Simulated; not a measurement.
All-electron atom: Mn+ in [Ar] 3d5 5s1 (not the ground configuration).

Calculated with a radial shooting solver on a logarithmic mesh with Libxc functionals: scalar-relativistic Kohn-Sham, BLYP, spin-unpolarised, spherical densities, finite nucleus; Fermi nuclear charge, rms radius 3.7057 fm.

Energy parts (Ry):
total: -2315.91657
kinetic: 2341.61176
electron-nucleus: -5506.03883
Hartree: 952.39979
exchange-correlation: -103.88929

Orbitals (lengths in bohr, moments of r in powers of bohr; <r^-3> diverges for s and p1/2):
\begin{tabular}{lrrrrrr}
orbital & occ. & eigenvalue (Ry) & <r^4> & <r^2> & <r^-3> & <r> \\ \hline
1s & 2 & -473.6874 & 0.00006398 & 0.004988 & - & 0.06090 \\
2s & 2 & -55.61685 & 0.01489 & 0.09227 & - & 0.2795 \\
2p & 6 & -47.27431 & 0.01151 & 0.07510 & 418.8 & 0.2471 \\
3s & 2 & -7.24196 & 1.143 & 0.8384 & - & 0.8521 \\
3p & 6 & -4.94929 & 1.636 & 0.9645 & 51.42 & 0.9043 \\
3d & 5 & -1.42345 & 7.511 & 1.736 & 4.195 & 1.157 \\
5s & 1 & -0.38029 & 2708 & 44.27 & - & 6.319 \\
\end{tabular}

The highest occupied level is 5s at -5.174 eV. The density falls to 0.001 e/bohr^3 at r = 3.12 bohr.

Time and hardware: the run behind this took 0.12 s (wall time) on one thread (processor not recorded).
